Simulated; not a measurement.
Results of a calculation; reference values are marked as such.
Q: The mean radii <r> (bohr) of the occupied orbitals of an atom or ion are listed with their occupations. Level of theory: non-relativistic Kohn-Sham, PBE, spin-polarised, spherical densities, point nucleus (a radial shooting solver on a logarithmic mesh with Libxc functionals).

| orbital | occ. | <r> |
|---|---|---|
| 1s down | 1 | 0.01496 |
| 1s up | 1 | 0.01496 |
| 2s up | 1 | 0.06240 |
| 2s down | 1 | 0.06240 |
| 2p up | 3 | 0.05256 |
| 2p down | 3 | 0.05256 |
| 3s up | 1 | 0.1542 |
| 3s down | 1 | 0.1542 |
| 3p up | 3 | 0.1459 |
| 3p down | 3 | 0.1459 |
| 3d up | 5 | 0.1259 |
| 3d down | 5 | 0.1259 |
| 4s up | 1 | 0.3235 |
| 4s down | 1 | 0.3234 |
| 4p up | 3 | 0.3214 |
| 4p down | 3 | 0.3213 |
| 4d up | 5 | 0.3143 |
| 4d down | 5 | 0.3142 |
| 4f up | 7 | 0.2949 |
| 4f down | 7 | 0.2948 |
| 5s up | 1 | 0.6445 |
| 5s down | 1 | 0.6435 |
| 5p up | 3 | 0.6639 |
| 5p down | 3 | 0.6630 |
| 5d up | 5 | 0.7116 |
| 5d down | 5 | 0.7112 |
| 6s up | 1 | 1.286 |
| 5f up | 6 | 0.8403 |
| 6s down | 1 | 1.298 |
| 6p up | 3 | 1.368 |
| 6p down | 3 | 1.382 |

Name the element and its charge. Open shells, if any, are filled with parallel spins first.

A: Z = 101, mendelevium, charge +9: Md9+ in [Rn] 5f6. The 1s radius gives Z: for a bare nucleus <r> = 1.5/Z, 0.01485 bohr for Z = 101, and screening makes it slightly larger (0.01496 here). The occupations add up to 92, and the charge is Z minus that.

Cost: the calculation behind this took 0.27 s of wall time on one thread (processor not recorded).
